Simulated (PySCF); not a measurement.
Substituent chemical shifts

Parent skeleton `[CH:1]#[C:2][SiH:3]([Cl:4])[S:5][CH:6]=[CH2:7]`; one hydrogen on atom 7 is replaced by X. Hydrogens on one atom are averaged.

Computational details: shieldings: GIAO PBE0/pcSseg-1, GFN2-xTB geometry, in PySCF 2.14 (rapidly exchanging positions averaged, relativity neglected, a single conformation, gas phase).

δ = σ(ref) − σ, references computed at the same level: 13C (σ = 186.93 ppm), 29Si (σ = 349.16 ppm), 1H (σ = 31.72 ppm) against TMS; 35Cl (σ = 949.78 ppm) vs HCl; CS2 for 33S (σ = 503.73 ppm).

Task: Give δ (ppm) for X = CH3, CH2SiH3, nPr, SSiH3, ethynyl, isopropenyl.

Result: 
| X | SMILES | C1 | C2 | Si3 | Cl4 | S5 | C6 | C7 | H(C1) | H(Si3) |
| --- | --- | --- | --- | --- | --- | --- | --- | --- | --- | --- |
| CH3 | C#C[Si@H](Cl)S/C=C\C | 104.7 | 88.5 | -16.6 | 1.0 | -60.9 | 123.2 | 133.4 | 2.22 | 5.90 |
| CH2SiH3 | C#C[Si@@H](Cl)S/C=C\C[SiH3] | 104.5 | 88.2 | -17.4 | 4.4 | -64.7 | 120.9 | 137.0 | 2.23 | 5.73 |
| nPr | C#C[Si@H](Cl)S/C=C/CCC | 106.4 | 85.2 | -23.4 | 19.8 | -21.6 | 123.9 | 142.7 | 2.20 | 6.13 |
| SSiH3 | C#C[Si@@H](Cl)S/C=C/S[SiH3] | 106.7 | 85.0 | -19.7 | 63.4 | 21.0 | 121.7 | 128.1 | 2.29 | 5.80 |
| ethynyl | C#C/C=C/S[Si@H](Cl)C#C | 106.6 | 87.0 | -19.4 | 42.0 | 26.7 | 144.4 | 117.4 | 2.41 | 5.45 |
| isopropenyl | C#C[Si@@H](Cl)S/C=C\C(=C)C | 104.8 | 87.6 | -17.9 | 2.5 | -36.0 | 122.1 | 138.9 | 2.24 | 5.77 |

Task: Which position responds most, and to which substituents?

Result: S5: from -64.7 ppm with CH2SiH3 to 26.7 ppm with ethynyl.

Timing: 6 timed runs behind this (PBE0/pcSseg-1 NMR shielding; inputs of 14 to 21 atoms) took 29 to 68 s of wall time each (median 52 s), on one thread of Arm Neoverse V2. The hosts were shared with other jobs.
